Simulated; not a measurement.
Born–Oppenheimer molecular dynamics of BClF₂H₂O (7 atoms, charge 0, multiplicity 1). It starts at the highest image of a converged band. Of that band: Neighbouring images differ by up to 1.3 eV, so the band resolves the path poorly. A vibrational analysis at the climbing image gives one clearly imaginary mode, 1606i cm⁻¹: a first-order saddle point.

Theory: RHF/def2-SVP.

```yaml
ensemble: NVE (velocity Verlet)
time_step: 0.5 fs
steps_asked: 200
starting_velocities_drawn_for: 100 K
seed: 7812
```

First frame:

```xyz
7
Properties=species:S:1:pos:R:3
B 0.129 -0.314 -0.051
F 0.095 0.136 1.501
Cl 1.546 0.402 -0.861
F -1.070 -0.093 -0.569
O 0.297 -1.686 0.479
H -0.397 -2.290 0.247
H 0.183 -0.978 1.481
```

What does the run give?

The run went to its last step.

- steps done: 200
- time covered: 100 fs
- mean temperature over the second half: 1658 K
- spread of the potential energy over the second half: 8.9 meV per atom
- mean potential energy of the second half above the start: -143.9 meV per atom

The conserved energy stayed within 0.047 meV per atom of its start (net change -0.032 meV per atom), so the integration is sound. The kinetic energy rose, since the run started high on the potential surface and went downhill. It ends in pieces (BClFHO + FH), so much of that is their flight and rotation, not heat. A run of 0.1 ps of so small a system gives no equilibrium averages. The orbitals stay closed-shell, which can raise the energy where a bond breaks towards radicals; this wasn't checked here.

What happens to the structure?

Between its relaxed ends the band would form F2–H7 and break B1–F2, O5–H7. These pairs go: F2–H7 1.12 → 0.91 Å, B1–F2 1.62 → 4.20 Å, O5–H7 1.23 → 5.50 Å. In the last frame they stand as after the step (other bonds may differ from the relaxed reactants and products). It ends as BClFHO + FH. Pairs count as bonded within 1.25 times the sum of covalent radii (0.12 Å more for H–H). The details hang on the random start.

How do temperature and energy run in time?


| time (fs) | T (K) | potential energy less start (eV) | conserved less start (meV/atom) |
| --- | --- | --- | --- |
| 0 | 100 | 0.000 | 0.00 |
| 3 | 84 | 0.010 | 0.01 |
| 6 | 66 | 0.022 | 0.02 |
| 9 | 108 | -0.005 | 0.03 |
| 12 | 245 | -0.094 | 0.01 |
| 15 | 461 | -0.233 | 0.01 |
| 18 | 689 | -0.381 | -0.01 |
| 21 | 861 | -0.492 | -0.01 |
| 24 | 1005 | -0.585 | 0.00 |
| 27 | 1167 | -0.689 | 0.00 |
| 30 | 1302 | -0.777 | -0.01 |
| 33 | 1369 | -0.820 | 0.00 |
| 36 | 1418 | -0.852 | 0.00 |
| 39 | 1482 | -0.893 | 0.00 |
| 42 | 1553 | -0.939 | 0.01 |
| 45 | 1644 | -0.998 | 0.02 |
| 48 | 1794 | -1.095 | -0.01 |
| 51 | 1884 | -1.153 | -0.05 |
| 54 | 1801 | -1.100 | -0.01 |
| 57 | 1709 | -1.040 | 0.02 |
| 60 | 1689 | -1.027 | -0.01 |
| 63 | 1656 | -1.006 | -0.01 |
| 66 | 1595 | -0.966 | 0.01 |
| 69 | 1571 | -0.951 | 0.01 |
| 72 | 1585 | -0.960 | -0.02 |
| 75 | 1548 | -0.936 | 0.01 |
| 78 | 1572 | -0.951 | 0.03 |
| 81 | 1728 | -1.052 | -0.02 |
| 84 | 1767 | -1.078 | -0.04 |
| 87 | 1645 | -0.998 | 0.00 |
| 90 | 1529 | -0.923 | 0.03 |
| 93 | 1545 | -0.934 | 0.02 |
| 96 | 1673 | -1.016 | -0.02 |
| 99 | 1720 | -1.048 | -0.04 |

The run took 3.4 min on 1 thread of Arm Neoverse V2 (shared host), peak memory 0.15 GiB.
